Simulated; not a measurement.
Question: Species: Bh III. Configuration: [Rn] 5f13.5 6d3 7s1.5 7p1 (fractional occupations, a model configuration). Method: scalar-relativistic Kohn-Sham, PBE, spin-unpolarised, spherical densities, finite nucleus; Fermi nuclear charge, rms radius 5.97 fm (estimated from 0.836 A^(1/3) + 0.57 fm); computed with a radial shooting solver on a logarithmic mesh with Libxc functionals. Some entries of the table are withheld. Estimate them.

| orbital | occ. | eigenvalue (eV) | <r^2> (bohr^2) |
|---|---|---|---|
| 1s | 2 | -169891.9 | 0.0001649 |
| 2s | 2 | -33844.87 | 0.002412 |
| 2p | 6 | -26238.86 | 0.002397 |
| 3s | 2 | -8968.223 | 0.01559 |
| 3p | 6 | -6923.513 | 0.01808 |
| 3d | 10 | -5556.684 | 0.01533 |
| 4s | 2 | -2508.626 | 0.06995 |
| 4p | 6 | -1845.461 | 0.08629 |
| 4d | 10 | -1324.639 | 0.09305 |
| 4f | 14 | -822.6472 | 0.08544 |
| 5s | 2 | -635.7954 | 0.2755 |
| 5p | 6 | -418.3443 | (1) |
| 5d | 10 | (2) | 0.4758 |
| 6s | 2 | -123.5996 | 1.216 |
| 6p | 6 | -68.5816 | 1.900 |
| 5f | 13.5 | -63.1847 | 0.7901 |
| 6d | 3 | -25.8576 | 3.968 |
| 7s | 1.5 | -25.6135 | 6.830 |
| 7p | 1 | -15.4141 | 12.14 |

Answer: 
(1) 5p <r^2> (bohr^2): 0.3636
(2) 5d eigenvalue (eV): -233.2207

The run behind this took 0.15 s (wall time) on one thread (processor not recorded).
